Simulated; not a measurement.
Fl, configuration [Rn] 5f14 6d10 7s2 7p2 (a chosen configuration; the ground configuration is not known).

Method: scalar-relativistic Kohn-Sham, LDA (Slater exchange, Perdew-Wang correlation), spin-polarised, spherical densities, finite nucleus; open shells are filled with parallel spins first (spin-orbit coupling, left out, can overturn this in heavy ions); Fermi nuclear charge, rms radius 6.1 fm (estimated from 0.836 A^(1/3) + 0.57 fm); computed with a radial shooting solver on a logarithmic mesh with Libxc functionals.

Energy parts (hartree):
| part | energy |
|---|---|
| total | -49207.4977 |
| kinetic | 66161.2112 |
| electron-nucleus | -132088.5039 |
| Hartree | 17403.2841 |
| exchange-correlation | -683.4890 |

Orbitals (lengths in bohr, moments of r in powers of bohr):
| orbital | occ. | eigenvalue (hartree) | <1/r> | <r^4> |
|---|---|---|---|---|
| 1s up | 1 | -7411.651 | 196.1 | 5.547e-08 |
| 1s down | 1 | -7411.651 | 196.1 | 5.547e-08 |
| 2s up | 1 | -1522.583 | 46.29 | 6.660e-06 |
| 2s down | 1 | -1522.583 | 46.29 | 6.660e-06 |
| 2p up | 3 | -1129.190 | 32.16 | 8.423e-06 |
| 2p down | 3 | -1129.190 | 32.16 | 8.423e-06 |
| 3s up | 1 | -409.9311 | 16.40 | 0.0002385 |
| 3s down | 1 | -409.9309 | 16.40 | 0.0002385 |
| 3p up | 3 | -305.2757 | 12.60 | 0.0003655 |
| 3p down | 3 | -305.2755 | 12.60 | 0.0003655 |
| 3d up | 5 | -244.0299 | 11.29 | 0.0002973 |
| 3d down | 5 | -244.0297 | 11.29 | 0.0002973 |
| 4s up | 1 | -118.1722 | 7.155 | 0.004439 |
| 4s down | 1 | -118.1719 | 7.155 | 0.004439 |
| 4p up | 3 | -84.33681 | 5.738 | 0.007407 |
| 4p down | 3 | -84.33649 | 5.738 | 0.007407 |
| 4d up | 5 | -61.07158 | 5.120 | 0.009027 |
| 4d down | 5 | -61.07126 | 5.120 | 0.009027 |
| 4f up | 7 | -39.78535 | 4.754 | 0.008100 |
| 4f down | 7 | -39.78504 | 4.754 | 0.008100 |
| 5s up | 1 | -31.27239 | 3.403 | 0.06303 |
| 5s down | 1 | -31.27187 | 3.403 | 0.06303 |
| 5p up | 3 | -19.92147 | 2.753 | 0.1178 |
| 5p down | 3 | -19.92092 | 2.753 | 0.1178 |
| 5d up | 5 | -11.38325 | 2.353 | 0.1997 |
| 5d down | 5 | -11.38255 | 2.353 | 0.1997 |
| 6s up | 1 | -5.98257 | 1.563 | 1.045 |
| 6s down | 1 | -5.98122 | 1.563 | 1.045 |
| 5f up | 7 | -3.61867 | 1.926 | 0.4505 |
| 5f down | 7 | -3.61775 | 1.926 | 0.4503 |
| 6p up | 3 | -2.85659 | 1.198 | 2.685 |
| 6p down | 3 | -2.85505 | 1.198 | 2.675 |
| 6d up | 5 | -0.63708 | 0.8365 | 12.93 |
| 6d down | 5 | -0.62933 | 0.8420 | 12.33 |
| 7s up | 1 | -0.58439 | 0.5877 | 43.64 |
| 7s down | 1 | -0.56237 | 0.5952 | 41.65 |
| 7p up | 2 | -0.13907 | 0.3542 | 353.0 |
| 7p down | 0 | -0.10471 | 0.3500 | 428.6 |

The highest occupied level is 7p up at -3.784 eV. The spin density at the nucleus is -90.53 e/bohr^3 (1s -2.10, 2s 0.89, 3s 0.38, 4s -0.05, 5s 0.11, 6s 0.47, 7s -90.25).

Cost: the calculation behind this took 0.51 s (wall time) on one thread of Arm Neoverse N1. The host was shared with other jobs, which can slow a run.
